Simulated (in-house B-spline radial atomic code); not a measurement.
Whole-atom quantities along the 62-electron series, configuration [Kr] 4d10 4f14 5s2. Breit and QED terms are first order and not part of the total energy; the density at the nucleus is averaged over the nuclear charge. Computed with a B-spline radial code for spherical atoms: Dirac-Hartree-Fock, average of the configuration, finite nuclei.

For ions that NIST doesn't list, the configuration is carried over from the isoelectronic series.

```
  ion    Z  E/Z² (Eh)  Σ<r²> (bohr²)  n(0)/Z³ (bohr⁻³)  Lamb diamagnetic shielding (ppm)  repulsion over attraction  Breit energy (eV)  vacuum polarisation (eV)  Dirac less non-relativistic energy (Eh)
Mt47+  109    -3.5919         3.1778             17.26                           18307.2                   0.090835            1856.88                   -646.55                                 -5513.94
Ds48+  110    -3.6129         3.0857            18.259                           18664.4                    0.08956            1924.37                   -690.52                                 -5781.77
Rg49+  111    -3.6342         2.9973             19.42                           19033.6                    0.08828            1994.29                   -738.31                                 -6062.68
Cn50+  112    -3.6558         2.9124             20.61                           19413.1                   0.087004            2066.55                   -789.34                                 -6355.94
Fl52+  114    -3.7001         2.7523            23.282                             20209                   0.084451            2218.83                   -903.45                                 -6983.82
Mc53+  115    -3.7229         2.6767            24.834                           20627.9                   0.083168            2299.17                   -967.63                                 -7320.42
Lv54+  116    -3.7461          2.604            26.427                           21059.9                    0.08189            2382.35                  -1036.25                                 -7671.95
Ts55+  117    -3.7698         2.5338            28.201                           21508.2                   0.080605            2468.69                  -1110.72                                 -8040.58
Og56+  118     -3.794         2.4663            30.116                           21973.1                   0.079318             2558.3                  -1191.14                                 -8426.67
```

Problem. With what power of Z does the column «Dirac less non-relativistic energy (Eh)» change over this range?

Solution. A fit of the logarithm of its size against log Z from Z = 109 to 118 has slope 5.34. An unscreened hydrogenic electron would give 4 at low Z; screening makes the apparent power larger near the neutral end, and relativity raises it again at high Z.

Cost: 18 timed runs behind this took 0.06 to 1.9 s of wall time each (median 0.39 s), on one thread (processor not recorded).
